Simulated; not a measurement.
`CO[SiH2][SiH2]N` + `O[SiH2]S` → `N[SiH2][SiH](O)S` + `CO[SiH3]`  (formal exchange of groups at the Si–Si bond)

Isolated molecules relaxed with PBE0-D4/def2-TZVP; ΔE leaves out vibrations. CBS: MP2 limit from def2 TZ/QZ plus the TZ coupled-cluster correction, frozen cores. Functionals use def2-TZVPP. B3LYP here is the variant with VWN-RPA as its local correlation; programs differ in this. One conformer a species, not always the lowest.

Is it downhill or uphill in electronic energy at CCSD(T)/CBS, and by how much? (Estimate.)

The calculation gave: Nearly level: ΔE = -2.9 kJ/mol.

What do these levels give: r2SCAN-D4, B3LYP-D4, B2PLYP, PBE0, B3LYP, HF/CBS(def2)? (Best estimate.)

The calculation gave: r2SCAN-D4 -2.7, B3LYP-D4 -3.6, B2PLYP -2.0, PBE0 -1.3, B3LYP -1.0, HF/CBS(def2) -0.3 kJ/mol.

Largest T1 diagnostic among the species: 0.012.

Wall times of runs on species here: CCSD(T)/def2-TZVPP single point (4 runs), 40 s to 6.6 min each. They ran on 2 to 4 threads of various AMD EPYC, Arm Neoverse and Intel Xeon processors (where recorded). Some shared hosts; development build.
